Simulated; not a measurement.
Species: In35+. Configuration: [Ne] 3s2 3p2 (the NIST ground configuration). All-electron calculation, scalar-relativistic Kohn-Sham, LDA (Slater exchange, Perdew-Wang correlation), spin-polarised, spherical densities, finite nucleus; open shells are filled with parallel spins first (spin-orbit coupling, left out, can overturn this in heavy ions); Fermi nuclear charge, rms radius 4.6156 fm. Program: a radial shooting solver on a logarithmic mesh with Libxc functionals.

Local quantities along the radius. ELF = 1/(1 + alpha^2) is the electron localisation function; alpha = (tau - tau_W)/tau_unif compares the Pauli kinetic energy density with that of the uniform gas (summed over spins); -r V(r) is the screened charge that the Kohn-Sham potential of spin up presents (atomic units); r v_xc is r times the local exchange-correlation potential of spin up (hartree bohr). tau is taken from the large components.

r (bohr)	ELF	alpha	-r V(r)	r v_xc
0.001021	1.000	0.02077	48.83	-0.04914
0.001267	1.000	0.02066	48.79	-0.05993
0.001585	1.000	0.02085	48.73	-0.07348
0.001967	1.000	0.02139	48.67	-0.08921
0.002442	1.000	0.02236	48.59	-0.1080
0.003055	0.999	0.02394	48.48	-0.1311
0.003791	0.999	0.02624	48.35	-0.1574
0.004705	0.999	0.02961	48.19	-0.1878
0.005839	0.999	0.03460	48.00	-0.2225
0.007306	0.998	0.04251	47.75	-0.2628
0.009067	0.997	0.05457	47.46	-0.3052
0.01125	0.994	0.07441	47.11	-0.3497
0.01408	0.988	0.1107	46.68	-0.3959
0.01747	0.970	0.1764	46.19	-0.4377
0.02169	0.914	0.3058	45.62	-0.4738
0.02713	0.751	0.5760	44.94	-0.5038
0.03367	0.485	1.030	44.20	-0.5288
0.04179	0.313	1.480	43.37	-0.5616
0.05186	0.338	1.400	42.48	-0.6172
0.06489	0.551	0.9034	41.50	-0.7003
0.08053	0.761	0.5605	40.52	-0.7829
0.09995	0.845	0.4291	39.56	-0.8350
0.125	0.798	0.5024	38.63	-0.8296
0.1552	0.465	1.073	37.83	-0.7735
0.1926	0.157	2.319	37.17	-0.7418
0.241	0.324	1.444	36.67	-0.8052
0.2991	0.786	0.5224	36.29	-0.8627
0.3712	0.889	0.3536	35.97	-0.8135
0.4606	0.801	0.4979	35.68	-0.6479
0.5763	0.384	1.268	35.42	-0.4161
0.7153	0.033	5.377	35.22	-0.2161
0.8877	0.001	42.26	35.09	-0.08627

On this mesh the ELF has minima near r = 0.047, 0.19 bohr, which separate the shells, and maxima near 0.100 (0.84), 0.37 (0.89).

The calculation behind this took 0.16 s (wall time) on one thread (processor not recorded).
